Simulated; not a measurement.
Program: an electronic-structure code. Geometries: PBE0-D4/def2-TZVP. ΔE: electronic, gas phase. CCSD(T)/CBS adds triple-zeta CCSD(T) − MP2 to the extrapolated MP2 energy (def2 sets, frozen cores). Functionals use def2-TZVPP. B3LYP here is the variant with VWN-RPA as its local correlation; programs differ in this. For Ga, Ge outer-core shells are correlated without core-valence functions, which leaves a few kJ/mol of doubt a bond. Scalar relativity is left out up to krypton.

`[F][Ga]([Cl])[GeH3]` + `[CH2]1[AlH][SiH2]1` → `[GeH3][Al]1[CH2][SiH2]1` + `[F][GaH][Cl]`  (formal exchange of groups at a Ge–Ga bond)

`[F][Ga]([Cl])[GeH3]`:

```xyz
7

F    -2.490   -0.631    0.741
Ga   -1.232   -0.102   -0.357
Cl   -1.997    0.312   -2.309
Ge    1.074    0.083    0.366
H     1.885    0.831   -0.696
H     1.639   -1.331    0.555
H     1.123    0.838    1.700
```

`[CH2]1[AlH][SiH2]1`:

Cartesian coordinates in Å:
```
C -0.767 0.442 0.241
Al -0.428 -0.990 -1.039
Si 1.119 0.070 0.338
H -0.955 1.382 -0.293
H -1.366 0.426 1.151
H -1.160 -1.931 -2.078
H 1.505 -0.599 1.611
H 2.052 1.199 0.070
```

`[GeH3][Al]1[CH2][SiH2]1`:

```xyz
11

Ge    2.210   -1.288    0.672
Al    0.055   -0.252    0.051
C    -0.786    1.481   -0.301
Si   -2.151    0.166   -0.590
H     2.703   -2.198   -0.469
H     3.311   -0.251    0.956
H     2.053   -2.168    1.925
H    -0.942    2.026    0.638
H    -0.551    2.194   -1.090
H    -3.386    0.276    0.234
H    -2.515    0.017   -2.026
```

`[F][GaH][Cl]`:

Z-matrix (Å, degrees):
```
Ga
F 1 1.744
Cl 1 2.122 2 113.4
H 1 1.541 2 120.8 3 180.0
```

```
                  species  B3LYP-D4 energy (Eh)
    `[F][Ga]([Cl])[GeH3]`           -4563.99811
     `[CH2]1[AlH][SiH2]1`            -573.05869
`[GeH3][Al]1[CH2][SiH2]1`           -2651.33095
           `[F][GaH][Cl]`           -2485.72104
```

(1) Work out ΔE.

Largest T1 diagnostic among the species: 0.013.

Answers

(1) ΔE = (-2651.33095) + (-2485.72104) − (-4563.99811) − (-573.05869) = 0.00481 Eh = +12.6 kJ/mol. CCSD(T)/CBS gives +8.0 kJ/mol.

Wall-clock times of runs on species here (4 to 11 atoms): PBE0-D4/def2-TZVPP single point (4 runs), 2 to 4.9 s each; B3LYP-D4/def2-TZVPP single point (4 runs), 2.5 to 7.5 s each; PBE0-D4/def2-TZVP relaxation (4 runs), 11 to 66 s each; PBE0-D4/def2-TZVP vibrational analysis (3 runs), 40 s to 2.8 min each; CCSD(T)/def2-TZVPP single point (4 runs), 19 s to 3.6 min each. They ran on 2 to 4 threads of Arm Neoverse V1 (where recorded). Some hosts were shared with other jobs. The program was a development build.
